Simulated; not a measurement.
# Nudged elastic band run: CH₅BCl₂S

input.yaml

```yaml
crystal:
  periodic: [false, false, false]
  atoms:
    - { symbol: B, position_ang: [0.052429, -0.317298, 0.023918] }
    - { symbol: Cl, position_ang: [0.080037, -0.795656, 1.723439] }
    - { symbol: C, position_ang: [1.36934, -0.076903, -0.767841] }
    - { symbol: H, position_ang: [1.723472, -1.061111, -1.127066] }
    - { symbol: H, position_ang: [1.217471, 0.558852, -1.650518] }
    - { symbol: H, position_ang: [2.163842, 0.34428, -0.136912] }
    - { symbol: Cl, position_ang: [-1.511786, -0.378018, -0.7916] }
    - { symbol: S, position_ang: [-0.263916, 2.775041, 0.746942] }
    - { symbol: H, position_ang: [-1.545373, 2.501749, 0.426106] }
    - { symbol: H, position_ang: [-0.409717, 2.268364, 1.988631] }
basis:
  gaussian: { orbitals: def2-SVP }
hamiltonian:
  xc: pbe0
  dispersion: d4
neb:
  order_check: false
  images: 9
  f_tol: 0.2
  max_iterations: 60
  final_atoms:
    - { symbol: B, position_ang: [-0.10469305, 0.79018127, -0.59419223] }
    - { symbol: Cl, position_ang: [0.13102543, -0.47247696, 2.77250843] }
    - { symbol: C, position_ang: [1.29949492, 0.1574404, -0.82891467] }
    - { symbol: H, position_ang: [1.39026662, -0.71095908, -0.15086703] }
    - { symbol: H, position_ang: [1.39872008, -0.22872419, -1.85510037] }
    - { symbol: H, position_ang: [2.13346292, 0.83931569, -0.61154015] }
    - { symbol: Cl, position_ang: [-1.56468403, 0.0126994, -1.19860853] }
    - { symbol: S, position_ang: [-0.23761866, 2.32769986, 0.35058072] }
    - { symbol: H, position_ang: [-1.58539193, 2.42670691, 0.36488974] }
    - { symbol: H, position_ang: [0.01521669, 0.67741669, 2.18634309] }
  initial_path:
    images:
      - { positions_ang: [[0.052429, -0.317298, 0.023918], [0.080037, -0.795656, 1.723439], [1.36934, -0.076903, -0.767841], [1.723472, -1.061111, -1.127066], [1.217471, 0.558852, -1.650518], [2.163842, 0.34428, -0.136912], [-1.511786, -0.378018, -0.7916], [-0.263916, 2.775041, 0.746942], [-1.545373, 2.501749, 0.426106], [-0.409717, 2.268364, 1.988631]] }
      - { positions_ang: [[0.04202865, -0.2539672, 0.02038314], [0.06450319, -0.63210621, 1.82197638], [1.37253675, -0.06307823, -0.77326115], [1.72189973, -1.05997159, -1.0925852], [1.22348866, 0.54508764, -1.67589334], [2.16207612, 0.38282184, -0.15140782], [-1.53166646, -0.3047115, -0.8177358], [-0.2660355, 2.63327976, 0.73272487], [-1.55154071, 2.49848563, 0.41609894], [-0.36149143, 2.07345987, 1.95479897]] }
      - { positions_ang: [[0.0316283, -0.19063641, 0.01684829], [0.04896938, -0.46855643, 1.92051376], [1.3757335, -0.04925346, -0.77868129], [1.72032746, -1.05883217, -1.0581044], [1.22950632, 0.53132328, -1.70126868], [2.16031024, 0.42136368, -0.16590364], [-1.55154692, -0.23140501, -0.8438716], [-0.268155, 2.49151852, 0.71850775], [-1.55770841, 2.49522226, 0.40609187], [-0.31326586, 1.87855573, 1.92096694]] }
      - { positions_ang: [[0.02122794, -0.12730561, 0.01331343], [0.03343557, -0.30500664, 2.01905114], [1.37893025, -0.03542869, -0.78410144], [1.71875519, -1.05769276, -1.0236236], [1.23552398, 0.51755891, -1.72664402], [2.15854436, 0.45990552, -0.18039947], [-1.57142738, -0.15809851, -0.8700074], [-0.2702745, 2.34975728, 0.70429062], [-1.56387612, 2.4919589, 0.39608481], [-0.26504029, 1.6836516, 1.88713491]] }
      - { positions_ang: [[0.01082759, -0.06397481, 0.00977858], [0.01790176, -0.14145685, 2.11758852], [1.38212699, -0.02160392, -0.78952158], [1.71718292, -1.05655335, -0.9891428], [1.24154165, 0.50379455, -1.75201936], [2.15677847, 0.49844736, -0.19489529], [-1.59130784, -0.08479202, -0.8961432], [-0.272394, 2.20799605, 0.6900735], [-1.57004383, 2.48869553, 0.38607775], [-0.21681473, 1.48874747, 1.85330288]] }
      - { positions_ang: [[0.00042724, -0.00064402, 0.00624372], [0.00236795, 0.02209293, 2.21612591], [1.38532374, -0.00777915, -0.79494173], [1.71561065, -1.05541393, -0.954662], [1.24755931, 0.49003019, -1.7773947], [2.15501259, 0.5369892, -0.20939111], [-1.6111883, -0.01148552, -0.922279], [-0.27451349, 2.06623481, 0.67585637], [-1.57621153, 2.48543216, 0.37607069], [-0.16858916, 1.29384334, 1.81947085]] }
      - { positions_ang: [[-0.02059682, 0.15752104, -0.11384347], [0.02809945, -0.07682104, 2.32740241], [1.36815798, 0.02526476, -0.80173632], [1.65054185, -0.98652296, -0.79390301], [1.27779146, 0.34627931, -1.79293583], [2.15070266, 0.59745449, -0.28982092], [-1.60188745, -0.00664854, -0.9775449], [-0.26713453, 2.11852782, 0.61080124], [-1.57804761, 2.47368711, 0.3738345], [-0.13182799, 1.17055801, 1.8928453]] }
      - { positions_ang: [[-0.04162087, 0.3156861, -0.23393066], [0.05383095, -0.17573502, 2.43867892], [1.35099221, 0.05830867, -0.80853091], [1.58547304, -0.91763199, -0.63314401], [1.30802362, 0.20252844, -1.80847696], [2.14639272, 0.65791979, -0.37025073], [-1.59258659, -0.00181155, -1.03281081], [-0.25975556, 2.17082083, 0.54574611], [-1.57988369, 2.46194206, 0.37159831], [-0.09506682, 1.04727268, 1.96621974]] }
      - { positions_ang: [[-0.06264493, 0.47385116, -0.35401785], [0.07956244, -0.274649, 2.54995542], [1.33382645, 0.09135258, -0.8153255], [1.52040423, -0.84874102, -0.47238502], [1.33825577, 0.05877756, -1.8240181], [2.14208279, 0.71838509, -0.45068053], [-1.58328574, 0.00302543, -1.08807672], [-0.25237659, 2.22311384, 0.48069098], [-1.58171977, 2.45019701, 0.36936212], [-0.05830565, 0.92398735, 2.03959419]] }
      - { positions_ang: [[-0.08366899, 0.63201622, -0.47410504], [0.10529394, -0.37356298, 2.66123193], [1.31666068, 0.12439649, -0.82212009], [1.45533543, -0.77985005, -0.31162602], [1.36848793, -0.08497331, -1.83955923], [2.13777285, 0.77885039, -0.53111034], [-1.57398488, 0.00786242, -1.14334262], [-0.24499763, 2.27540685, 0.41563585], [-1.58355585, 2.43845196, 0.36712593], [-0.02154448, 0.80070202, 2.11296864]] }
      - { positions_ang: [[-0.10469305, 0.79018127, -0.59419223], [0.13102543, -0.47247696, 2.77250843], [1.29949492, 0.1574404, -0.82891467], [1.39026662, -0.71095908, -0.15086703], [1.39872008, -0.22872419, -1.85510037], [2.13346292, 0.83931569, -0.61154015], [-1.56468403, 0.0126994, -1.19860853], [-0.23761866, 2.32769986, 0.35058072], [-1.58539193, 2.42670691, 0.36488974], [0.01521669, 0.67741669, 2.18634309]] }
```

Run as:

```bash
$ dft run input.yaml --threads 2 --pin off --max-ram 3072MiB --backend cpu --events-out ev --progress --plain --runs-dir out
```

Output, in part (warnings, iteration lines, the closing report on the highest movable image, with atoms numbered from 0):

```
NEB end point (image 0): max|allowed force component| = 4.362e-3 eV/Å (the criterion of neb.relax_end_points is 4.000e-2)
NEB end point (image 10): max|allowed force component| = 2.850e-2 eV/Å (the criterion of neb.relax_end_points is 4.000e-2)
NEB iter   1: max|band force component| = 7.336e0 eV/Å  barrier→ = 3.4058 eV  barrier← = 3.3283 eV  Δτ_max = 0.1989 Å  (288 SCF iters)
NEB iter   2: max|band force component| = 3.413e0 eV/Å  barrier→ = 1.6284 eV  barrier← = 1.5509 eV  Δτ_max = 0.2000 Å  (276 SCF iters)
NEB iter   3: max|band force component| = 1.098e0 eV/Å  barrier→ = 0.9112 eV  barrier← = 0.8337 eV  Δτ_max = 0.1999 Å  (251 SCF iters)
NEB iter   4: max|band force component| = 1.155e0 eV/Å  barrier→ = 0.8302 eV  barrier← = 0.7527 eV  Δτ_max = 0.1019 Å  (253 SCF iters)
NEB iter   5: max|band force component| = 9.937e-1 eV/Å  barrier→ = 0.8036 eV  barrier← = 0.7261 eV  Δτ_max = 0.0993 Å  (255 SCF iters)
NEB iter   6: max|band force component| = 6.693e-1 eV/Å  barrier→ = 0.7623 eV  barrier← = 0.6847 eV  Δτ_max = 0.0979 Å  (258 SCF iters)
NEB iter   7: max|band force component| = 6.306e-1 eV/Å  barrier→ = 0.7272 eV  barrier← = 0.6497 eV  CI = image 5  Δτ_max = 0.1007 Å  (255 SCF iters)
NEB iter   8: max|band force component| = 4.001e-1 eV/Å  barrier→ = 0.7614 eV  barrier← = 0.6839 eV  CI = image 5  Δτ_max = 0.1000 Å  (253 SCF iters)
NEB iter   9: max|band force component| = 2.655e-1 eV/Å  barrier→ = 0.7532 eV  barrier← = 0.6757 eV  CI = image 5  Δτ_max = 0.1002 Å  (258 SCF iters)
NEB iter  10: max|band force component| = 3.574e-1 eV/Å  barrier→ = 0.7493 eV  barrier← = 0.6718 eV  CI = image 5  Δτ_max = 0.0500 Å  (250 SCF iters)
NEB iter  11: max|band force component| = 1.301e-1 eV/Å  barrier→ = 0.7490 eV  barrier← = 0.6714 eV  CI = image 5  Δτ_max = 0.0000 Å  (492 SCF iters)
Total energy: -37650.85310137 eV, -1383.6433308106 hartree
Atom 0 at    -0.067578     0.416411    -0.093632 Å, force    -0.018717     0.017010     0.014672 eV/Å
Atom 1 at     0.017859    -0.238444     1.982335 Å, force    -0.001669     0.008749    -0.003731 eV/Å
Atom 2 at     1.329486     0.064556    -0.711781 Å, force     0.003864    -0.009257    -0.026073 eV/Å
Atom 3 at     1.461181    -1.026182    -0.775389 Å, force     0.003689     0.001479    -0.003168 eV/Å
Atom 4 at     1.374668     0.468477    -1.737604 Å, force     0.011102    -0.007436     0.010253 eV/Å
Atom 5 at     2.173866     0.481149    -0.143125 Å, force     0.004548     0.006136     0.003216 eV/Å
Atom 6 at    -1.564726    -0.249237    -0.799981 Å, force    -0.007584    -0.006333    -0.001443 eV/Å
Atom 7 at    -0.217245     2.303622     0.437391 Å, force    -0.005489    -0.006346     0.010655 eV/Å
Atom 8 at    -1.564940     2.337546     0.540315 Å, force     0.008896    -0.003124    -0.001839 eV/Å
Atom 9 at    -0.066772     1.261403     1.736570 Å, force     0.001360    -0.000877    -0.002543 eV/Å
Dipole moment:     0.039026     0.323253     0.049749 e Å
```

The forces met the threshold. The threshold of 0.2 eV/Å is loose, so the images may lie well off the minimum-energy path. Another band between the same ends (9 images) ends at a top of the same energy, where a vibrational analysis finds 1 clearly imaginary mode. The orbitals stay closed-shell, which can raise the energy where a bond breaks towards radicals; this wasn't checked here.

Final band (atoms are numbered from 1 in the order of the input):

```tsv
image	path coordinate (Å)	energy (eV)	B1–Cl2 (Å)	S8–H10 (Å)	B1–S8 (Å)
0	0.00	0.00	1.77	1.35	3.19
1	0.45	0.00	1.77	1.35	3.04
2	0.90	0.03	1.80	1.35	2.54
3	1.35	0.10	1.83	1.35	2.24
4	1.79	0.37	1.92	1.40	2.12
5	2.24	0.75	2.18	1.67	1.97
6	2.69	0.41	2.63	2.03	1.86
7	3.14	0.15	3.09	2.28	1.83
8	3.59	0.09	3.43	2.42	1.81
9	4.05	0.08	3.56	2.47	1.81
10	4.50	0.08	3.60	2.48	1.81
```

The run took 5.1 min on 2 threads of Arm Neoverse V1, with other jobs on the host, peak memory 0.28 GiB.
